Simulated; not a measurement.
Consider the formal exchange of groups at a B–C bond: `CBC(C)F` + `C[SiH2]O` → `CBC[SiH2]O` + `CCF`.

Isolated molecules relaxed with PBE0-D4/def2-TZVP; ΔE leaves out vibrations. CBS: MP2 limit from def2 TZ/QZ plus the TZ coupled-cluster correction, frozen cores. This one scheme is used for every species. Functionals use def2-TZVPP. B3LYP here is the variant with VWN-RPA as its local correlation; programs differ in this. Each species was taken in one conformer, which may not be the lowest.

`CBC(C)F`:

Z-matrix (Å, degrees):
```
C
B 1 1.548
H 1 1.091 2 114.1
H 1 1.092 2 114.2 3 -128.9
H 1 1.103 2 104.9 3 116.0
C 2 1.566 1 123.3 3 -22.5
H 2 1.202 1 121.1 3 160.0
F 6 1.402 2 112.8 1 3.7
C 6 1.519 2 113.7 1 -120.1
H 6 1.103 2 107.3 1 120.1
H 9 1.092 6 110.3 2 -59.3
H 9 1.092 6 110.3 2 -179.3
H 9 1.093 6 111.0 2 60.8
```

`C[SiH2]O`:

```xyz
9

C    -0.069    0.556   -1.031
Si    0.049    0.049    0.758
O    -0.423   -1.514    1.008
H     0.208    1.608   -1.145
H    -1.087    0.429   -1.406
H     0.604   -0.034   -1.659
H    -0.868    0.864    1.593
H     1.452    0.251    1.226
H     0.133   -2.209    0.656
```

`CBC[SiH2]O`:

```xyz
14

C    -1.378    1.440   -1.006
B     0.105    1.160   -0.614
C     0.516    0.408    0.672
Si    0.610   -1.432    0.366
O     1.042   -2.114    1.806
H    -1.588    1.057   -2.011
H    -1.524    2.525   -1.090
H    -2.126    1.047   -0.314
H     0.967    1.514   -1.377
H    -0.216    0.504    1.483
H     1.514    0.671    1.037
H    -0.706   -1.961   -0.090
H     1.615   -1.755   -0.686
H     1.168   -3.063    1.824
```

`CCF`:

Cartesian coordinates in Å:
```
C 0.642 -0.021 0.424
C -0.604 0.091 -0.411
F -1.173 -1.160 -0.587
H 1.087 0.968 0.561
H 1.377 -0.665 -0.061
H 0.412 -0.434 1.408
H -0.387 0.495 -1.404
H -1.354 0.727 0.069
```

Problem. Is it downhill or uphill in electronic energy at CCSD(T)/CBS, and by how much? (Best estimate.)

Solution. The calculation gave: Downhill: ΔE = -21.4 kJ/mol.

Problem. What do these levels give: PBE-D4, PBE0-D4, B3LYP-D4, ωB97X-V, B2PLYP, PBE0, B3LYP, SCS-MP2/def2-TZVPP, CCSD/def2-TZVPP, HF/def2-QZVPP, MP2/def2-QZVPP, SCS-MP2/def2-QZVPP? (Estimate.)

Solution. The calculation gave: PBE-D4 -20.3, PBE0-D4 -22.0, B3LYP-D4 -19.4, ωB97X-V -18.8, B2PLYP -20.0, PBE0 -21.1, B3LYP -17.9, SCS-MP2/def2-TZVPP -23.4, CCSD/def2-TZVPP -21.9, HF/def2-QZVPP -20.7, MP2/def2-QZVPP -24.3, SCS-MP2/def2-QZVPP -23.0 kJ/mol.

Largest T1 diagnostic among the species: 0.011.

Wall-clock times of runs on species here (8 to 14 atoms): PBE0-D4/def2-TZVPP single point (4 runs), 1.6 to 4.8 s each; B3LYP-D4/def2-TZVPP single point (4 runs), 2 to 7.5 s each; wB97X-V/def2-TZVPP single point (4 runs), 4.9 to 10 s each; PBE0-D4/def2-TZVP relaxation (4 runs), 9.5 s to 2.4 min each; MP2/def2-QZVPP single point (3 runs), 10 to 33 s each; PBE0-D4/def2-TZVP vibrational analysis (3 runs), 30 s to 3 min each. They ran on 2 to 4 threads of Arm Neoverse V2 or virtual AMD Turin (where recorded). Some hosts were shared, and the program was a development build.
